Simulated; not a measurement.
Kinetic energies: the exact non-interacting value of the Kohn-Sham orbitals and orbital-free approximations, as 100 (|E| - |E exact|)/|E exact|, negative where the magnitude is too small. Species: Zn2+ [Ar] 3d10; S+ [Ne] 3s2 3p3; Rf3+ [Rn] 5f14 7s1; Cd [Kr] 4d10 5s2; Yb [Xe] 4f14 6s2. Calculated with a radial shooting solver on a logarithmic mesh with Libxc functionals: non-relativistic Kohn-Sham, exchange-only LDA, spin-polarised, spherical densities, point nucleus. Every spin shell is full or empty, so the densities are truly spherical. Functionals are evaluated on that one density, not self-consistently.

\begin{tabular}{lrrrrr}
functional & Zn2+ & S+ & Rf3+ & Cd & Yb \\ \hline
exact (hartree) & 1772.95 & 395.195 & 34317.3 & 5457.82 & 13380.9 \\
Thomas-Fermi & -6.37 & -7.28 & -4.23 & -5.35 & -4.89 \\
TF + vW & +42.95 & +53.44 & +28.15 & +36.72 & +32.16 \\
LC94 & -0.13 & +0.16 & +0.04 & +0.07 & -0.06 \\
APBEK & -0.04 & +0.29 & +0.05 & +0.13 & -0.03 \\
Perdew 92 & -0.88 & -0.52 & -0.62 & -0.67 & -0.77 \\
Thakkar & -0.57 & -0.05 & -0.84 & -0.56 & -0.81 \\
Pearson & -1.32 & -1.55 & -0.76 & -0.93 & -0.95 \\
LKT & +23.31 & +30.58 & +14.42 & +19.46 & +16.67 \\
PG1 & +18.46 & +24.76 & +11.21 & +15.29 & +13.00 \\
DePristo-Kress & -0.22 & +0.06 & -0.20 & -0.09 & -0.26 \\
Ernzerhof & -0.50 & +0.09 & -0.45 & -0.40 & -0.55 \\
\end{tabular}

Time and hardware: 5 timed runs behind this took 0.17 to 0.49 s of wall time each (median 0.3 s), on one thread (processor not recorded).
